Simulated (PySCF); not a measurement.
Zr(NCS)Cl3, CCl3NSZr (singlet state).
Geometry (PBE0-D3(BJ)/def2-SVP, Å), atoms numbered from 1 in this order:
```xyz
7
CCl3NSZr angstrom
Zr     0.161   -0.090   -1.105
N     -0.139   -0.008    0.887
C     -0.274    0.091    2.084
S     -0.442    0.220    3.634
Cl     2.455   -0.083   -1.515
Cl    -0.835    1.773   -2.074
Cl    -0.834   -2.005   -1.979
```

Method used: PySCF, PBE0-D3(BJ)/def2-SVP geometry optimisation, gas phase, def2 core potentials past Kr.

Q: Which atoms are bound to Zr1, and at what distances?

A: 4 atoms: N2 2.015 Å, Cl6 2.324 Å, Cl7 2.329 Å, Cl5 2.331 Å. The nearest atom not counted as bound is C3, at 3.22 Å.

Q: List the angles at Zr1.

A: 
| angle | degrees | distance of the outer atoms (Å) |
| --- | --- | --- |
| Cl5–Zr1–Cl7 | 110.9 | 3.84 |
| Cl5–Zr1–Cl6 | 110.2 | 3.82 |
| N2–Zr1–Cl7 | 109.9 | 3.56 |
| N2–Zr1–Cl5 | 108.7 | 3.54 |
| Cl6–Zr1–Cl7 | 108.6 | 3.78 |
| N2–Zr1–Cl6 | 108.4 | 3.52 |

Q: What is the shape at Zr1?

A: Tetrahedral: angles from 108.4° to 110.9°; τ4 = (360° − α − β)/141° = 0.98 with α and β the two widest (0 for a square, 1 for a tetrahedron).

Q: What are the other bond lengths?

A: N2–C3 1.209 Å; C3–S4 1.565 Å.

Q: Give some angles away from the centre.

A: Zr1–N2–C3 176.8°, N2–C3–S4 179.8°.

Point group: near C3v, missed by 0.12 Å at most; the miss may be what the optimiser left on a soft mode (Cs holds within 0.08 Å). Charge 0, singlet. Stationary, but not proved a minimum.

Timing: the PBE0-D3(BJ)/def2-SVP geometry optimisation behind this (7 atoms in its input) took 2.9 min (wall time) on one thread of AMD EPYC 7B13, with a peak memory of 0.56 GiB. The host was shared with other jobs, which can slow a run.
